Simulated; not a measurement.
Basis-set extrapolation for CH7Cl2NSi2, SMILES `CN([SiH2]Cl)[SiH2]Cl` (PBE0-D4/def2-TZVP geometry, frozen core). Multiplicity 1, RHF reference.

```csv
,def2-TZVPP,def2-QZVPP
HF,-1593.505969,-1593.554836
MP2 correlation,-1.005920,-1.090324
CCSD(T) correlation,-1.124206,not run
```

Energies in hartree. Use E(X) = E(∞) + A·exp(−7.88·√X) for Hartree–Fock and E(X) = E(∞) + B·X^(−2.97) for correlation, with X = 3 and 4, and add CCSD(T) minus MP2 of the smaller set to the MP2 limit.

Task: What is the CCSD(T) energy at the basis-set limit?

Result: HF limit: -1593.554836 + (-0.048867) × 0.13774 = -1593.56157. MP2 limit: -1.090324 + (-0.084404) × 0.74074 = -1.15285. Higher-order term: -1.124206 − (-1.005920) = -0.11829. Total: -1594.83271 hartree, 531.8 kJ/mol below CCSD(T)/def2-TZVPP.

Wall time of a run on this molecule: PBE0-D4/def2-TZVP relaxation, 1.7 min. It ran on one NVIDIA H100 GPU, with 2 threads of AMD EPYC 7R13. Shared host and GPU; development build.
